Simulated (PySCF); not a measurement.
BH3N, SMILES B=[NH2+], charge +1. Heavy atoms are numbered as in [BH:1]=[NH2+:2]. Hydrogens are named by the atom that carries them.

Geometry optimised at TPSSh-D3(BJ)/def2-TZVP. The isomer is the one that the SMILES or the coordinates give; other isomers of the formula were not compared.

Computed with B3LYP/def2-TZVPD (PySCF).

Atomic charges (e), one atom of each kind:

```
atom        IAO  meta-Löwdin
--------  -----  -----------
B1 (BH)    0.60         0.53
N2 (NH2)  -0.50        -0.35
H on B1    0.14         0.14
H on N2    0.38         0.34
```
